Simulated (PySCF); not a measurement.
Species: C₃H₁₆Si₄.
Cartesian coordinates in Å at the PBE0-D3(BJ)/def2-SVP level; atoms count from 1:
```xyz
23
C3H16Si4 angstrom
C      2.581   -0.599   -1.011
Si     1.396    0.823   -0.690
C      0.284    0.478    0.800
Si     1.259    0.383    2.409
Si    -0.835   -1.022    0.566
C     -1.897   -0.870   -0.981
Si    -2.959    0.680   -1.069
H      3.212   -0.380   -1.887
H      2.036   -1.535   -1.209
H      3.243   -0.769   -0.148
H      0.549    1.047   -1.906
H      2.166    2.083   -0.442
H     -0.380    1.360    0.901
H      2.099    1.608    2.589
H      2.165   -0.807    2.401
H      0.338    0.259    3.581
H     -1.731   -1.168    1.757
H      0.011   -2.256    0.483
H     -1.251   -0.906   -1.875
H     -2.559   -1.752   -1.030
H     -3.871    0.643   -2.253
H     -3.792    0.805    0.168
H     -2.102    1.901   -1.174
```

All values: PBE0/pcSseg-1 (PySCF, non-relativistic), on one gas-phase PBE0-D3(BJ)/def2-SVP geometry that isn't relaxed in the solvent. The solvent is an IEF-PCM continuum (cavity from Bondi-type radii × 1.2). Specific hydrogen bonds and non-electrostatic terms are outside this model.

Gas phase at PBE0/pcSseg-1: HOMO -8.49 eV, LUMO 0.20 eV, dipole 0.93 D.

What does the continuum do to the energy, the frontier levels and the dipole at PBE0/pcSseg-1 in methanol and water?

| solvent | ε | E(solvent) − E(gas) (kcal/mol) | polarisation term (kcal/mol) | distortion of the solute (kcal/mol) | HOMO (eV) | LUMO (eV) | dipole (D) |
| --- | --- | --- | --- | --- | --- | --- | --- |
| methanol | 32.61 | -1.62 | -1.82 | 0.20 | -8.31 | 0.39 | 1.25 |
| water | 78.36 | -1.67 | -1.88 | 0.21 | -8.31 | 0.40 | 1.26 |

The polarisation term is half the interaction of the solute with the surface charges that it induces; the rest is the cost of distorting the solute's density. The sum is the electrostatic part of solvation alone. From methanol to water the lowering changes by a factor 1.03, Onsager's factor (ε − 1)/(2ε + 1) by 1.03 and ε itself by 2.4.

Give the dipole vector in the frame of the coordinates (D, pointing from negative to positive charge), gas and water.

Gas (0.08, -0.55, -0.75), solvent (0.06, -0.74, -1.02). Its length changes by +35 % and its direction by 2°.

Which Hirshfeld charges (PBE0/pcSseg-1) respond most in methanol (means over atoms taken as equivalent)?

| atoms | environment | gas (e) | solvent (e) | change |
| --- | --- | --- | --- | --- |
| H13 | methine hydrogen | +0.044 | +0.050 | +0.006 |
| H12 | Si–H hydrogen | -0.083 | -0.089 | -0.006 |
| H20 | methylene hydrogen | +0.048 | +0.053 | +0.005 |
| H19 | methylene hydrogen | +0.043 | +0.049 | +0.006 |
| H17 | Si–H hydrogen | -0.082 | -0.086 | -0.004 |
| H21/H22/H23 | Si–H hydrogen | -0.078 | -0.081 | -0.003 |
| H14/H15/H16 | Si–H hydrogen | -0.077 | -0.079 | -0.002 |
| H18 | Si–H hydrogen | -0.081 | -0.083 | -0.002 |

Hardware: Arm Neoverse N1, one thread, no GPU, on a shared host. Cost: 89 s of wall time, 1.3 GiB resident at most. This is the whole shielding run at PBE0/pcSseg-1 in water, SCF included.
